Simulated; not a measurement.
`B[SiH2]C=N` + `N[SiH2][SeH]` → `N=C[SiH2][SiH2]N` + `B[SeH]`  (redistribution)

Isolated molecules relaxed with PBE0-D4/def2-TZVP; ΔE leaves out vibrations. CCSD(T)/CBS adds triple-zeta CCSD(T) − MP2 to the extrapolated MP2 energy (def2 sets, frozen cores). Functionals use def2-TZVPP. B3LYP here is the variant with VWN-RPA as its local correlation; programs differ in this. For Se outer-core shells are correlated without core-valence functions, which leaves a few kJ/mol of doubt a bond. Scalar relativity is left out up to krypton. One conformer a species, not always the lowest.

```
   level  ΔE (eV)
B3LYP-D4    -0.54
    PBE0    -0.52
```

(1) What does CCSD(T)/CBS give? (An estimate is asked.)

Largest T1 diagnostic among the species: 0.014.

Answers

(1) Computed: -0.52 eV. The listed levels differ from it by -0.02, 0.00 eV.

In def2-TZVPP, CCSD(T) changes the Hartree–Fock value by −0.23 eV (the triples alone add −0.04 eV) and MP2 changes it by −0.22 eV. The D4 term adds −0.06 eV with B3LYP and −0.03 eV with PBE0; it sums over pairs of atoms, weighted by their polarisabilities, and B3LYP, whose exchange is more repulsive, gets the larger term.

CCSD(T)/CBS has its own doubt, a few kJ/mol and more with outer-core shells, so smaller differences from it don't rank the levels.

Wall-clock times of runs on species here (5 to 13 atoms): PBE0-D4/def2-TZVPP single point (4 runs), 1.2 to 3.9 s each on 2 to 4 threads; PBE0-D4/def2-TZVP vibrational analysis (3 runs), 31 s to 2 min each on 2 threads. They ran on Arm Neoverse V1 or Arm Neoverse V2 (where recorded). Some hosts were shared, and the program was a development build.
